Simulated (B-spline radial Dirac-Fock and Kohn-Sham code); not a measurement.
## Photoabsorption cross section of Cm²⁺ by shell

System: Cm²⁺, configuration [Rn] 5f8.

The run's input, task.json:

```json
{"items": [{
  "Z": 96,
  "q": 2,
  "cfg": [[1, 0, 2], [2, 0, 2], [2, 1, 6], [3, 0, 2], [3, 1, 6], [3, 2, 10], [4, 0, 2], [4, 1, 6], [4, 2, 10], [4, 3, 14], [5, 0, 2], [5, 1, 6], [5, 2, 10], [5, 3, 8], [6, 0, 2], [6, 1, 6]],
  "A": 247,
  "rrms": 5.8153,
  "do": ["binding", "quiet", "photo", "scan"],
  "hv": [51.6, 59.7, 70.3, 81.3, 86.8, 111.0, 196.0, 197.0, 254.0, 348.0, 550.0, 939.0, 1070.0, 1110.0, 1200.0, 2010.0, 4120.0, 4360.0, 13600.0, 21600.0, 68800.0, 80400.0, 105000.0, 122000.0]
}]}
```

Launch: `python xray_run.py task.json out`

Calculated with an atomic code on a B-spline grid, using independent-particle photoionisation in a Dirac-Hartree-Slater potential with a Latter tail, all multipoles, thresholds from Dirac-Fock ΔSCF.

Computed thresholds (eV): K 128247.8, L1 24549.7, L2 23670.0, L3 18987.6, M1 6362.8, M2 5964.2, M3 4864.2, M4 4244.5, M5 4029.5, N1 1709.0, N2 1526.4, N3 1230.9, N4 941.8, N5 888.3, N6 505.8, N7 491.8, O1 407.0, O2 332.1, O3 259.9, O4 147.7, O5 136.8, O6 20.87, O7 19.53, P1 74.60, P2 50.75, P3 38.80.

```csv
photon energy (eV),total (b),K (%),L (%),M (%),N (%),O (%),P (%)
59.7,1.975e+07,–,–,–,–,85.0,15.0
70.3,1.764e+07,–,–,–,–,89.8,10.2
81.3,1.483e+07,–,–,–,–,91.1,8.9
86.8,1.327e+07,–,–,–,–,91.7,8.3
111,7.195e+06,–,–,–,–,92.0,8.0
196,1.474e+06,–,–,–,–,88.4,11.6
197,1.435e+06,–,–,–,–,88.2,11.8
254,540300,–,–,–,–,79.4,20.6
348,835700,–,–,–,–,91.5,8.5
550,1.639e+06,–,–,–,57.1,40.6,2.4
939,3.200e+06,–,–,–,87.5,11.9,0.6
1070,2.753e+06,–,–,–,87.9,11.6,0.6
1110,2.579e+06,–,–,–,87.7,11.7,0.6
1200,2.237e+06,–,–,–,87.4,12.0,0.6
2010,875700,–,–,–,86.6,12.7,0.7
4120,409700,–,–,57.3,35.8,6.5,0.5
4360,501300,–,–,69.5,25.5,4.7,0.3
13600,37070,–,–,74.8,20.1,4.6,0.5
21600,26040,–,56.8,32.2,8.7,2.1,0.3
68800,2092,–,74.9,18.6,5.1,1.3,0.2
80400,1381,–,75.0,18.5,5.0,1.3,0.2
105000,675.5,–,75.0,18.4,5.0,1.3,0.2
122000,451.7,–,75.1,18.4,5.0,1.3,0.2
```

Run: 15 s of CPU time on 1 thread of Neoverse-N1 (shared host), peak memory 0.47 GiB.
